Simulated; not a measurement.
C2H9BOSi can be A, `BOC(C)[SiH3]`, or B, `B[SiH](C)CO`.

Calculated with an electronic-structure code (gas phase, PBE0-D4/def2-TZVP geometries, no zero-point term in ΔE). CCSD(T)/CBS is the MP2 limit (def2-TZVPP, def2-QZVPP) plus CCSD(T) − MP2 in def2-TZVPP, frozen cores. Functionals use def2-TZVPP. B3LYP here is the variant with VWN-RPA as its local correlation; programs differ in this. Each species was taken in one conformer, which may not be the lowest.

Problem. Which is lower in electronic energy at CCSD(T)/CBS, and by how much? (Estimate.)

Solution. Computed: A, by 34.7 kcal/mol.

Problem. Give E(B) − E(A) in kcal/mol with ωB97M-V, CCSD/def2-TZVPP, MP2/def2-TZVPP, PBE-D4, B3LYP-D4, PBE0-D4, r2SCAN-D4. (Best estimate.)

Solution. The calculation gave: ωB97M-V 35.3, CCSD/def2-TZVPP 35.2, MP2/def2-TZVPP 36.5, PBE-D4 32.8, B3LYP-D4 35.9, PBE0-D4 32.8, r2SCAN-D4 34.0. None reverses the order clearly.

Largest T1 diagnostic: 0.013.

Wall times of runs on species here (14 atoms): PBE-D4/def2-TZVPP single point (2 runs), 2.2 to 2.7 s each; CCSD(T)/def2-TZVPP single point (2 runs), 2.8 to 3.6 min each. They ran on 4 threads of AMD EPYC 9B14 or Arm Neoverse V2. The hosts were shared, and the program was a development build.
